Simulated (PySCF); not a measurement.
HLiO, charge +1, doublet, geometry from GFN2-xTB (such geometries of metal compounds can be far from the true shape) (a state made from the parent by changing its charge; the spin is typed, not shown lowest).

Here is a job for PySCF.
```python
from pyscf import gto, scf, dft

mol = gto.M(
    atom='''
Li   -0.000000   -0.000000   -1.424943
O     0.000000    0.000000    0.366629
H     0.000000    0.000000    1.341793
''',
    basis='pcseg-1',
    charge=1,
    spin=1,
    verbose=4,
)

mf = dft.UKS(mol)
mf.xc = 'pbe0'
mf.kernel()
```

What is the computed Mulliken (on the basis functions themselves) charges in atom order (PBE0/pcseg-1 (PySCF))?

Li1 0.90, O2 -0.23, H3 0.32

What number of basis functions does PBE0/pcseg-1 give?

28

These values belong to the state on which the SCF converged, which isn't shown to be the lowest.
